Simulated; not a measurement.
Li III, configuration 1s1. Calculated with a radial shooting solver on a logarithmic mesh with Libxc functionals: non-relativistic Kohn-Sham, LDA (Slater exchange, Perdew-Wang correlation), spin-polarised, spherical densities, point nucleus; open shells are filled with parallel spins first.

Unscreened Slater integrals over Kohn-Sham orbitals (hartree). They are taken over the spin-up orbitals. Empty in this configuration: 2s.

| integral | value |
|---|---|
| F0(1s,1s) | 1.8428 |
| F0(1s,2s) | 0.55952 |
| G0(1s,2s) | 0.052340 |
| F0(2s,2s) | 0.39867 |

Time and hardware: the calculation behind this took 0.03 s of wall time on one thread (processor not recorded).
